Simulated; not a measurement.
As11+, configuration [Ne] 3s1 3p6 3d5 (not the ground configuration).

Calculated with a radial shooting solver on a logarithmic mesh with Libxc functionals: scalar-relativistic Kohn-Sham, LDA (Slater exchange, Perdew-Wang correlation), spin-polarised, spherical densities, finite nucleus; open shells are filled with parallel spins first; Fermi nuclear charge, rms radius 4.0968 fm.

Energy parts (Ry):
total: -4403.33151
kinetic: 4489.11577
electron-nucleus: -10133.39679
Hartree: 1383.20794
exchange-correlation: -142.25842

Orbitals (lengths in bohr, moments of r in powers of bohr; <r^-3> diverges for s and p1/2):
orbital,occ.,eigenvalue (Ry),<r^4>,<r>,<r^-3>
1s up,1,-882.5576,0.00002009,0.04556,-
1s down,1,-882.4677,0.00002008,0.04556,-
2s up,1,-131.9283,0.004058,0.2029,-
2s down,1,-131.3613,0.004018,0.2024,-
2p up,3,-118.5906,0.002953,0.1772,1105
2p down,3,-118.1412,0.002914,0.1767,1111
3s up,1,-34.25338,0.1934,0.5589,-
3s down,0,-33.34846,0.2001,0.5629,-
3p up,3,-30.03385,0.2093,0.5598,188.9
3p down,3,-29.13649,0.2186,0.5650,184.5
3d up,5,-23.24460,0.2113,0.5364,24.48
3d down,0,-22.30402,0.2283,0.5443,24.03

The highest occupied level is 3d up at -316.26 eV. The configuration is held as typed, so some empty levels lie below it. The spin density at the nucleus is 287.1 e/bohr^3 (1s 1.1, 2s -8.0, 3s 294.0). The electron density at the nucleus is 3.558e+04 e/bohr^3 (large components only). Spin moment in Bohr magnetons: 6. Summed over all electrons, <r^2> = 4.593 bohr^2, which gives a Langevin (diamagnetic) susceptibility term of -3.64 x 10^-6 cm^3/mol. The density falls to 0.001 e/bohr^3 at r = 1.64 bohr.

The run behind this took 0.1 s (wall time) on one thread (processor not recorded).
